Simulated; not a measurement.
The geometry has D4h symmetry (within 0.05 Å) and had no frequency check at the DFT level, so a distortion to lower symmetry isn't ruled out.

Z-matrix (Å, degrees):
```
C
H 1 1.0880
B 1 1.6212 2 131.85
H 3 1.1916 1 138.17 2 -0.07
C 3 1.6213 4 138.16 1 179.91
H 5 1.0880 3 131.83 4 0.05
B 5 1.6213 6 131.83 3 90.03
H 7 1.1916 5 138.17 6 -0.10
B 5 1.6214 6 131.83 7 179.96
H 9 1.1916 5 138.18 6 0.03
B 5 1.6216 6 131.83 7 89.98
H 11 1.1916 5 138.18 6 0.01
```
Charge 0, spin multiplicity 1.

Calculation: frozen-core CCSD(T)/def2-TZVPP // PBE0-D3(BJ)/def2-SVP.

```yaml
HF energy: -178.00449 Ha
MP2 correlation energy: -0.77027 Ha
```

Question: Estimate the CCSD correlation energy, the (T) correction, the total energy and the T1 diagnostic.

Answer: 
```yaml
CCSD correlation energy: -0.79367 Ha
"(T) correction": -0.04267 Ha
CCSD(T) total energy: -178.84083 Ha
T1 diagnostic: 0.008
```
